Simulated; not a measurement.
Rg I, configuration [Rn] 5f14 6d10 7s1 (a chosen configuration; the ground configuration is not known).

Method: scalar-relativistic Kohn-Sham, LDA (Slater exchange, Perdew-Wang correlation), spin-polarised, spherical densities, point nucleus; open shells are filled with parallel spins first (spin-orbit coupling, left out, can overturn this in heavy ions); computed with a radial shooting solver on a logarithmic mesh with Libxc functionals.

Energy parts (hartree):
part                        energy
total                  -45901.7460
kinetic                 61345.7922
electron-nucleus      -122975.9273
Hartree                 16379.5602
exchange-correlation     -651.1710

Orbitals (lengths in bohr, moments of r in powers of bohr; r(max) is where P^2 peaks; r(90%) holds 90 % of the orbital's charge):
orbital  occ.  eigenvalue (hartree)  r(90%)    r(max)   <1/r>      <r^4>
1s up       1             -6938.607  0.0189  0.005332   187.4  6.444e-08
1s down     1             -6938.606  0.0189  0.005332   187.4  6.444e-08
2s up       1             -1406.490  0.0660   0.03468   44.04  7.904e-06
2s down     1             -1406.490  0.0660   0.03468   44.04  7.904e-06
2p up       3             -1055.412  0.0693   0.03226   30.98  9.654e-06
2p down     3             -1055.412  0.0693   0.03226   30.98  9.654e-06
3s up       1             -375.4770   0.161    0.1005   15.63  0.0002826
3s down     1             -375.4767   0.161    0.1005   15.63  0.0002826
3p up       3             -281.9219   0.178    0.1093   12.12  0.0004218
3p down     3             -281.9216   0.178    0.1093   12.12  0.0004218
3d up       5             -225.6914   0.169   0.09051   10.92  0.0003397
3d down     5             -225.6912   0.169   0.09051   10.92  0.0003397
4s up       1             -106.4090   0.332    0.2229   6.813   0.005300
4s down     1             -106.4086   0.332    0.2229   6.813   0.005300
4p up       3             -76.21595   0.376    0.2501   5.498   0.008684
4p down     3             -76.21553   0.376    0.2501   5.498   0.008684
4d up       5             -54.83059   0.397    0.2528   4.921    0.01057
4d down     5             -54.83015   0.397    0.2528   4.921    0.01057
4f up       7             -34.80331   0.390    0.2130   4.564   0.009674
4f down     7             -34.80289   0.390    0.2130   4.564   0.009674
5s up       1             -27.17953   0.646    0.4447   3.220    0.07713
5s down     1             -27.17893   0.646    0.4447   3.220    0.07713
5p up       3             -17.15874   0.755    0.5109   2.615     0.1431
5p down     3             -17.15799   0.755    0.5109   2.615     0.1431
5d up       5              -9.40942   0.869    0.5626   2.228     0.2486
5d down     5              -9.40846   0.869    0.5626   2.228     0.2485
5f up       7              -2.32192    1.10    0.6263   1.779     0.6589
5f down     7              -2.32066    1.10    0.6262   1.779     0.6576
6s up       1              -4.70096    1.33    0.8865   1.448      1.396
6s down     1              -4.69942    1.33    0.8866   1.448      1.394
6p up       3              -2.07369    1.71     1.084   1.098      3.819
6p down     3              -2.07005    1.71     1.084   1.099      3.791
6d up       5              -0.24748    2.90     1.448  0.7011      32.90
6d down     5              -0.23512    2.88     1.443  0.7053      32.63
7s up       1              -0.33091    3.75     2.143  0.4989      86.39
7s down     0              -0.31258    3.78     2.138  0.4982      89.13

The highest occupied level is 6d down at -6.398 eV. The configuration is held as typed, so some empty levels lie below it. Summed over all electrons, <r^2> = 78.11 bohr^2, which gives a Langevin (diamagnetic) susceptibility term of -61.9 x 10^-6 cm^3/mol.

The calculation behind this took 10 s (wall time) on one thread (processor not recorded).
